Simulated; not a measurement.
Q: Coulomb parameter of the 5f shell of the mendelevium ion Md2+ in the model configuration [Rn] 5f12 7p1, as a second difference U = [E(n + 1) + E(n - 1) - 2 E(n)] / (1)^2 with all orbitals relaxed. "Bare": the charge of the atom changes with n. "Screened": the 7p shell takes up the change at fixed total charge, which measures U(5f,5f) + U(7p,7p) - 2 U(5f,7p). Method: scalar-relativistic Kohn-Sham, r2SCAN, spin-unpolarised, spherical densities, finite nucleus; meta-GGA in the generalised Kohn-Sham scheme; Fermi nuclear charge, rms radius 5.89 fm (estimated from 0.836 A^(1/3) + 0.57 fm); computed with a radial shooting solver on a logarithmic mesh with Libxc functionals. Estimate both.

A: U(bare) = 15.278 eV, U(screened by 7p) = 6.311 eV, against the Slater integral F0(5f,5f) = 24.024 eV with frozen orbitals.

Timing: 5 timed runs behind this took 0.17 to 0.18 s of wall time each (median 0.18 s), on one thread (processor not recorded).
